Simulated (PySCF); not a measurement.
[PySCF: geometry from GFN2-xTB; shieldings: GIAO PBE0/pcSseg-1; no relativistic terms; a single conformation; equivalent nuclei averaged; gas phase]

References, each an isolated molecule treated in the same way: $^{1}$H (σ = 31.72 ppm), $^{13}$C (σ = 186.93 ppm) vs TMS. Shifts are as computed. Against solution values, carbons near 30 ppm lie about +3 ppm off and those near 130 ppm about +5 ppm. Of 1211 compounds with measured shifts, 218 miss one by over three times the rms of a fit or turn the order of signals round; such compounds aren't used in these exercises. OH and NH positions are gas-phase values without hydrogen bonding to other molecules.

(1) Order these molecules by the shift of their most deshielded carbon-bound hydrogen, lowest δ first.
A. CO[C@H]1C=C(F)OC1=O
B. C[SiH2][Si]([SiH3])([SiH3])[SiH3]
C. [H]/N=C/C=C1C=CC=CC=C1
D. C=CC(C=C)=N/N=C/C(F)(F)F
E. Cc1ccc2ccccn12

(2) Order these molecules by the shift of their most shielded carbon, lowest δ first.
A. C=CC(C=C)=N/N=C/C(F)(F)F
B. Cc1ccc2ccccn12
C. [H]/N=C/C=C1C=CC=CC=C1
D. CO[C@H]1C=C(F)OC1=O
E. C[SiH2][Si]([SiH3])([SiH3])[SiH3]

(3) How many $^{13}$C and $^{1}$H signals does each give (equivalence by symmetry and fast rotation, but not about amide C–N or C=N bonds)? `C=CC(C=C)=N/N=C/C(F)(F)F`, `[H]/N=C/C=C1C=CC=CC=C1`, `C[SiH2][Si]([SiH3])([SiH3])[SiH3]`, `Cc1ccc2ccccn12`, `CO[C@H]1C=C(F)OC1=O`

Answers

(1) B (0.25 ppm, hydrogen on a methyl carbon bonded to Si), A (4.77 ppm, hydrogen on a β carbon of an enol-ether or enamine type C=C), D (6.68 ppm, hydrogen on an alkene CH), E (7.77 ppm, hydrogen on an aromatic CH next to a ring nitrogen), C (10.56 ppm, hydrogen on an alkene CH).

(2) E (-7.5 ppm, methyl carbon bonded to Si), B (14.0 ppm, methyl carbon on an aromatic ring), D (58.8 ppm, methyl carbon bonded to O), A (113.7 ppm, C=N carbon), C (117.8 ppm, alkene CH).

(3) C=CC(C=C)=N/N=C/C(F)(F)F: 7 C, 7 H; [H]/N=C/C=C1C=CC=CC=C1: 9 C, 9 H; C[SiH2][Si]([SiH3])([SiH3])[SiH3]: 1 C, 3 H; Cc1ccc2ccccn12: 9 C, 7 H; CO[C@H]1C=C(F)OC1=O: 5 C, 3 H.

Timing: 5 timed runs behind this (PBE0/pcSseg-1 NMR shielding; inputs of 14 to 20 atoms) needed 24 s to 2.7 min of wall time each (median 54 s), on one thread of Arm Neoverse N1 (where recorded). Some hosts were shared with other jobs.
